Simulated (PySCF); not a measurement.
Isomers of C3H11FO2Si2.

All values: PBE0/pcSseg-1 (PySCF) at GFN2-xTB geometries, gas phase, one conformer each.

**Question.** Rank by the highest Hirshfeld charge on any atom, lowest value first.
A. `[CH3:1][CH:2]([CH3:3])[O:4][SiH2:5][O:6][SiH2:7][F:8]` with C1–C2–O4–Si5 48°, C2–O4–Si5–O6 170°, O4–Si5–O6–Si7 117°, Si5–O6–Si7–F8 44°
B. `[CH3:1][O:2][SiH2:3][O:4][CH2:5][C@H:6]([F:7])[SiH3:8]` with C1–O2–Si3–O4 -179°, O2–Si3–O4–C5 -179°, Si3–O4–C5–C6 172°, O4–C5–C6–F7 148°
C. `[CH3:1][O:2][Si@H:3]([F:4])[O:5][CH2:6][CH2:7][SiH3:8]` with C1–O2–Si3–F4 -59°, O2–Si3–O5–C6 171°, Si3–O5–C6–C7 -169°, O5–C6–C7–Si8 179°
D. `[CH3:1][O:2][Si@@H:3]([CH2:4][F:5])[O:6][SiH2:7][CH3:8]` with C1–O2–Si3–C4 -171°, O2–Si3–C4–F5 179°, O2–Si3–O6–Si7 -142°, Si3–O6–Si7–C8 35°

**Answer.** B (+0.449 e), D (+0.463 e), A (+0.491 e), C (+0.514 e).

All values together:

| SMILES | μ (D) | HOMO (eV) | LUMO (eV) | lowest IAO charge (e) | highest IAO charge (e) | lowest Hirshfeld charge (e) | highest Hirshfeld charge (e) |
| --- | --- | --- | --- | --- | --- | --- | --- |
| CO[Si@H](F)OCC[SiH3] | 1.11 | -8.43 | 0.82 | -0.641 (O) | +1.555 (Si) | -0.225 (O) | +0.514 (Si) |
| CO[Si@@H](CF)O[SiH2]C | 1.69 | -7.99 | 0.78 | -0.883 (O) | +1.334 (Si) | -0.303 (O) | +0.463 (Si) |
| CO[SiH2]OC[C@H](F)[SiH3] | 3.36 | -8.13 | 0.35 | -0.634 (O) | +1.234 (Si) | -0.223 (O) | +0.449 (Si) |
| CC(C)O[SiH2]O[SiH2]F | 2.68 | -8.15 | 0.77 | -0.883 (O) | +1.305 (Si) | -0.297 (O) | +0.491 (Si) |

Conformers: `[CH3:1][O:2][Si@H:3]([F:4])[O:5][CH2:6][CH2:7][SiH3:8]` with C1–O2–Si3–F4 -59°, O2–Si3–O5–C6 171°, Si3–O5–C6–C7 -169°, O5–C6–C7–Si8 179°; `[CH3:1][O:2][Si@@H:3]([CH2:4][F:5])[O:6][SiH2:7][CH3:8]` with C1–O2–Si3–C4 -171°, O2–Si3–C4–F5 179°, O2–Si3–O6–Si7 -142°, Si3–O6–Si7–C8 35°; `[CH3:1][O:2][SiH2:3][O:4][CH2:5][C@H:6]([F:7])[SiH3:8]` with C1–O2–Si3–O4 -179°, O2–Si3–O4–C5 -179°, Si3–O4–C5–C6 172°, O4–C5–C6–F7 148°; `[CH3:1][CH:2]([CH3:3])[O:4][SiH2:5][O:6][SiH2:7][F:8]` with C1–C2–O4–Si5 48°, C2–O4–Si5–O6 170°, O4–Si5–O6–Si7 117°, Si5–O6–Si7–F8 44°.

Timing: 4 timed runs behind this (PBE0/pcSseg-1 NMR shielding; inputs of 19 atoms) needed 32 to 65 s of wall time each, on one thread of Arm Neoverse N1 or Arm Neoverse V1. The hosts were shared with other jobs, which can slow a run.
